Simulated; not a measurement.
The radon ion Rn2+, configuration [Xe] 4f14 5d9.5 6s2 6p4.5 (fractional occupations, a model configuration). Calculated with a radial shooting solver on a logarithmic mesh with Libxc functionals: Dirac Kohn-Sham, PBE, spin-unpolarised, spherical densities, point nucleus; open shells fill j = l - 1/2 first.

Radial electron density D(r) = 4 pi r^2 rho(r):

r (bohr),D(r) (e/bohr)
0.0007879,11.68
0.0009173,14.47
0.001068,17.85
0.001243,21.94
0.001436,26.55
0.001671,32.28
0.001946,39.00
0.002247,46.31
0.002616,55.04
0.003046,64.74
0.003545,75.23
0.004095,85.64
0.004767,96.68
0.005549,107.2
0.006409,116.0
0.007461,123.2
0.008686,127.8
0.01011,129.0
0.01168,127.3
0.01359,123.1
0.01583,118.0
0.01828,114.3
0.02128,114.1
0.02477,119.5
0.02884,130.5
0.0333,144.0
0.03877,157.0
0.04514,163.5
0.05213,160.6
0.06068,149.2
0.07065,136.2
0.08224,130.4
0.09498,136.0
0.1106,148.9
0.1287,156.2
0.1487,147.7
0.1731,124.0
0.2015,99.95
0.2346,91.55
0.2709,98.79
0.3153,107.8
0.3671,102.4
0.424,82.74
0.4936,58.03
0.5746,40.91
0.6689,33.42
0.7725,30.13
0.8994,25.64
1.047,19.43
1.209,13.81
1.408,9.614
1.639,7.086
1.908,5.340
2.203,3.850
2.565,2.393
2.986,1.248
3.448,0.5613
4.015,0.1951
4.674,0.05252
5.441,0.01043
6.283,0.001632
7.315,0.0001564

D(r) has 4 maxima, at r = 0.00995, 0.0462, 0.129, 0.326 bohr, and minima at 0.0200, 0.0822, 0.233 bohr, inside which lie 2.06, 11.00, 30.17 electrons.

Time and hardware: the calculation behind this took 0.21 s of wall time on one thread (processor not recorded).
